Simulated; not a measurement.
Al(PMe2H)Cl3 (C2H7AlCl3P). The state is a singlet with charge 0. Geometry PBE-D4/def2-SVP; atoms count from 1.

```xyz
14

Al    0.2841   -0.5968    2.0741
P    -0.1188   -0.4654   -0.3112
C    -1.5547    0.6080   -0.6902
C     1.3348    0.2237   -1.1885
H    -0.4008   -1.6779   -1.0118
H    -2.4537    0.1620   -0.2218
H    -1.7128    0.7342   -1.7783
H    -1.3678    1.5896   -0.2115
H     1.5676    1.2021   -0.7238
H     2.1945   -0.4528   -1.0153
H     1.1555    0.3460   -2.2736
Cl    0.5774    1.5194    2.3194
Cl    2.0371   -1.8054    2.1939
Cl   -1.5424   -1.3867    2.8386
```

Question: Estimate the Mulliken populations from the PBE0/def2-TZVP orbitals of the program.

Answer: 
```csv
atom,charge (e)
Al1,0.52
P2,0.10
C3,-0.41
C4,-0.41
H5,0.09
H6,0.17
H7,0.16
H8,0.17
H9,0.17
H10,0.18
H11,0.16
Cl12,-0.31
Cl13,-0.29
Cl14,-0.29
```
Mulliken values depend strongly on the basis.

Question: And the Mayer bond orders between heavy atoms (over 0.3)?

Answer: Al1–P2 0.65 (2.42 Å); Al1–Cl12 1.05 (2.15 Å); Al1–Cl13 1.10 (2.13 Å); Al1–Cl14 1.11 (2.13 Å); P2–C3 1.02 (1.83 Å); P2–C4 1.02 (1.83 Å).
